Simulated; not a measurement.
**Which isomer of B2FH2N gives these data?**

These gas-phase data were calculated for one isomer of B2FH2N at B3LYP-D3(BJ)/def2-SVP (harmonic, unscaled wavenumbers; equilibrium rotational constants with average atomic masses):

```
rotational constants            : 31.54, 6.171, 5.161 GHz
all wavenumbers above 1500 cm⁻¹ : 3512, 2699, 1602
```

Candidates:

(1) `BN=BF`, a singlet
(2) `B=NBF`, a singlet
(3) `FB1BN1`, a singlet

Which candidate do the data belong to?

Candidate (3). The band at 3512 cm⁻¹ lies where the N–H stretch is expected; (1), (2) have no mode between 3250 and 3800 cm⁻¹.

The same quantities for all candidates:

|  | rotational constants (GHz) | wavenumbers above 1500 cm⁻¹ | E above the lowest, B3LYP-D3(BJ)/def2-SVP (kcal/mol) |
| --- | --- | --- | --- |
| (1) | 228.2, 3.683, 3.624 | 2614, 2534, 2174 | 15.0 |
| (2) | 52.91, 4.576, 4.211 | 2866, 2628, 1955 | 0.0 |
| (3) | 31.54, 6.171, 5.161 | 3512, 2699, 1602 | 26.1 |

Harmonic stretches to hydrogen usually lie a few per cent above observed fundamentals. Each candidate is one conformer. Programs: an electronic-structure code.

Run times: 6 timed runs behind this (inputs of 6 atoms) took 8.1 to 33 s of wall time each (median 20 s), on one thread of Arm Neoverse V2. Launch command: `dft run input.yaml --threads 1 --pin off --max-ram 2610MiB --events-out events.jsonl --progress --plain --runs-dir runs`. The hosts were shared with other jobs. The program was a development build.
